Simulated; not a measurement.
Reactions of `C[CH](C)[AlH][NH2]`.

Program: an electronic-structure code. Geometries: PBE0-D4/def2-TZVP. ΔE: electronic, gas phase. CCSD(T)/CBS adds triple-zeta CCSD(T) − MP2 to the extrapolated MP2 energy (def2 sets, frozen cores). This one scheme is used for every species. Functionals use def2-TZVPP. For Ga outer-core shells are correlated without core-valence functions, which leaves a few kJ/mol of doubt a bond. Scalar relativity is left out up to krypton. Each species was taken in one conformer, which may not be the lowest.

```
                                                                          reaction  CCSD(T)/CBS(def2) (kcal/mol)
`C[CH](C)[AlH][NH2]` + `F[SiH]([SiH3])Cl` → `[NH2][AlH][SiH]([SiH3])Cl` + `CC(C)F`                             ?
      `C[CH](C)[AlH][NH2]` + `[OH][GaH][OH]` → `CC(C)[O][GaH][OH]` + `[NH2][AlH2]`                          11.6
                          `C[CH](C)[AlH][NH2]` + `BS` → `B[S][AlH][NH2]` + propane                         -30.3
                      `C[CH](C)[AlH][NH2]` + `BC#C` → `C#[C][AlH][NH2]` + `BC(C)C`                          -7.3
                          `C[CH](C)[AlH][NH2]` + `BO` → `B[O][AlH][NH2]` + propane                         -38.5
            `C[CH](C)[AlH][NH2]` + `OCC[SiH2]S` → `[NH2][AlH][SiH2]S` + `CC(C)CCO`                             ?
```

(1) Fill in the missing values. (Estimate.)

Largest T1 diagnostic: 0.015, for `BS`.

Results:

(1) The program gave: `C[CH](C)[AlH][NH2]` + `F[SiH]([SiH3])Cl` → `[NH2][AlH][SiH]([SiH3])Cl` + `CC(C)F`: +38.2 kcal/mol; `C[CH](C)[AlH][NH2]` + `OCC[SiH2]S` → `[NH2][AlH][SiH2]S` + `CC(C)CCO`: +1.8 kcal/mol.

Wall times of runs on species here (5 to 18 atoms): PBE0-D4/def2-TZVPP single point (18 runs), 0.55 to 13 s each on 2 to 4 threads, plus one NVIDIA H100 GPU for 3 of the runs; PBE0-D4/def2-TZVP vibrational analysis (13 runs), 8 s to 5.3 min each on 2 to 4 threads, plus one NVIDIA H100 GPU for one of the runs. They ran on various AMD EPYC, Arm Neoverse and Intel Xeon processors (where recorded). Some hosts and some GPUs were shared with other jobs. The program was a development build.
